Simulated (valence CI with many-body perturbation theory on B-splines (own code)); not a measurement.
# Questions on Pa XXI

Method: configuration interaction combined with many-body perturbation theory (CI+MBPT): three valence electrons over a frozen Dirac-Fock core [Xe] 4f14, a basis of 7 s, 7 p, 8 d, 6 f, 4 g, 1 h functions for each j, with the one-electron correlation potential Σ1 (screened to all orders), the two-electron term Σ2, the three-electron term Σ3, Breit, model QED; selected single and double excitations, second order for the rest, scaled by the run's own slope (own B-spline code, finite nucleus).

No measured levels were compared; by estimate terms of the open shell hold to 2 to 4 % of their energy, and close levels can change places. Only levels of the ground parity were solved; by the run's estimate the other parity begins above the list, which can be wrong where configurations are misplaced.

Levels are named by their leading jj configuration (3d3/2^4 stands for four electrons in 3d with j = 3/2), which in mixed levels can hold well under half, so a name can repeat and another be missing.

Rates and lifetimes use the calculated energies. Strong lines usually hold to 10 to 20 %, long lifetimes can be off by a factor of two.

(1) What is the ground level?

(2) Name the longest-lived excited levels whose lifetime is computed, and their main decay.

(3) What is the ionisation energy?

(4) How well does LS coupling describe the low levels?

Answers

(1) (5d3/2^3) J=3/2, composition 51 % 5d³ ⁴F + 35 % 5d³ ²D + 9 % 5d³ ²P, g = 0.684.

(2) (5d3/2^2 5d5/2) J=9/2 at 81513 cm⁻¹ lives 20.8 s, mostly by M1 to (5d3/2^2 5d5/2) J=7/2.

(3) 489.31 eV; NIST lists 488 ± 4 eV (theoretical).

(4) Among the lowest 19 levels the leading LS term, summed over configurations, holds 58 % on average. For single configurations the figures are 57 % in LS and 95 % in jj coupling. Terms mix most in the J = 3/2 level at 73353 cm⁻¹, where the leading one holds 40 %.

Timing: the run behind this took 54 s of wall time on one thread of Arm Neoverse V2. The host was shared with other jobs, which can slow a run.
